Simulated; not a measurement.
Consider the ligand exchange at the Hf–S bond: `C[S][Hf]([OH])([F])[Cl]` + HCl → `[OH][Hf]([F])([Cl])[Cl]` + CH₃SH.

Gas-phase electronic energies from the program, PBE0-D4/def2-TZVP geometries. CCSD(T)/CBS adds triple-zeta CCSD(T) − MP2 to the extrapolated MP2 energy (def2 sets, frozen cores). This one scheme is used for every species. Functionals use def2-TZVPP. B3LYP here is the variant with VWN-RPA as its local correlation; programs differ in this. def2 core potentials past Kr. For Hf outer-core shells are correlated without core-valence functions, which leaves a few kJ/mol of doubt a bond. One conformer a species, not always the lowest.

`C[S][Hf]([OH])([F])[Cl]`:

```xyz
10

C     0.932    1.373   -0.874
S     1.160    0.843    0.861
Hf   -0.242   -1.139    0.895
O    -1.889   -0.679    0.072
F     0.583   -2.478   -0.176
Cl   -0.462   -1.839    3.127
H     1.420    0.680   -1.559
H    -0.124    1.465   -1.125
H     1.402    2.350   -0.971
H    -2.779   -0.576   -0.251
```

HCl:

Cartesian coordinates in Å:
```
Cl -0.535 -0.263 -0.232
H 0.535 0.263 0.232
```

`[OH][Hf]([F])([Cl])[Cl]`:

Cartesian coordinates in Å:
```
O -0.141 1.105 0.956
Hf 0.083 -0.273 -0.315
F 1.184 0.363 -1.719
Cl -2.001 -0.886 -1.197
Cl 1.120 -2.120 0.690
H -0.245 1.811 1.586
```

CH₃SH:

Cartesian coordinates in Å:
```
C -0.339 -0.337 -0.115
S 1.333 0.258 0.223
H -0.989 -0.215 0.750
H -0.244 -1.401 -0.331
H -0.770 0.157 -0.985
H 1.009 1.539 0.457
```

```
             level  ΔE (kcal/mol)  difference from CCSD(T)/CBS
            PBE-D4          -17.5                          1.0
           PBE0-D4          -18.5                          0.0
          B3LYP-D4          -19.1                         -0.6
           ωB97M-V          -19.7                         -1.2
            B2PLYP          -19.7                         -1.2
               PBE          -18.5                          0.0
            r2SCAN          -19.4                         -0.9
              PBE0          -19.4                         -0.9
             B3LYP          -20.5                         -2.0
     HF/def2-TZVPP          -23.7                         -5.2
SCS-MP2/def2-TZVPP          -19.0                         -0.5
   CCSD/def2-TZVPP          -19.2                         -0.7
     HF/def2-QZVPP          -23.8                         -5.3
    MP2/def2-QZVPP          -18.1                          0.4
      HF/CBS(def2)          -23.9                         -5.4
     MP2/CBS(def2)          -18.2                          0.3
       CCSD(T)/CBS          -18.5                            0
```

Largest T1 diagnostic among the species: 0.015.

In def2-TZVPP, CCSD(T) changes the Hartree–Fock value by +5.4 kcal/mol (the triples alone add +0.9 kcal/mol) and MP2 changes it by +5.7 kcal/mol. From PBE to PBE0 (25 % exact exchange), in def2-TZVPP and without D4, ΔE moves by −0.9 kcal/mol.

CCSD(T)/CBS has its own doubt, a few kJ/mol and more with outer-core shells, so smaller differences from it don't rank the levels.

Wall-clock times of runs on species here (2 to 10 atoms): B97M-V/def2-TZVPP single point (3 runs), 0.7 to 12 s each on 2 to 4 threads; PBE-D4/def2-TZVPP single point (4 runs), 0.25 to 3.9 s each on 2 to 4 threads, plus one NVIDIA H100 GPU for one of the runs; CCSD(T)/def2-TZVPP single point (4 runs), 0.25 to 6 s each on 2 to 4 threads, plus one NVIDIA H100 GPU for 2 of the runs; wB97M-V/def2-TZVPP single point (4 runs), 0.8 to 16 s each on 2 to 4 threads, plus one NVIDIA H100 GPU for one of the runs; PBE0-D4/def2-TZVP vibrational analysis (3 runs), 1.5 s to 2.3 min each on 2 to 4 threads; PBE0-D4/def2-TZVP relaxation (4 runs), 0.65 to 80 s each on 2 to 4 threads, plus one NVIDIA H100 GPU for one of the runs. They ran on AMD EPYC 7R13 or Intel Xeon 6975P-C (where recorded). Some hosts and some GPUs were shared, and the program was a development build.
